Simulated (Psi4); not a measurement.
C4H3O, charge -1, singlet, at a GFN2-xTB geometry (a gas-phase anion, which may not be bound at this level).

Psi4 was given this input:
```
memory 2 GB

molecule mol {
-1 1
  O    -0.004341    0.047931    1.169040
  C     0.016995    1.220550    0.394784
  C    -0.017605   -1.044580    0.366982
  C     0.015536    0.752944   -0.919969
  C    -0.006104   -0.664033   -0.938463
  H    -0.034597   -2.019360    0.839172
  H     0.028937    1.373996   -1.813766
  H    -0.012541   -1.327370   -1.797730
}

set basis sto-3g
set reference rhf
set freeze_core true
set mp2_type conv
set scf_type pk
set puream true
set d_convergence 1e-8

energy('ccsd(t)')
print_variables()
```

Problem. Predict the total energy from CCSD(T)/STO-3G run with Psi4.

Solution. -6130.1830 eV

Problem. Predict the coupled-cluster correlation energy (without the perturbative part) from CCSD(T)/STO-3G.

Solution. -0.3119 Eh

Problem. Predict the MP2 correlation energy from CCSD(T)/STO-3G.

Solution. -0.2641 Eh

Problem. What number of basis functions does CCSD(T)/STO-3G give?

Solution. 28

Problem. What is the computed nuclear repulsion energy (CCSD(T)/STO-3G)?

Solution. 151.0358 Eh

A gas-phase anion may not be bound at this level; its values then depend on the basis.
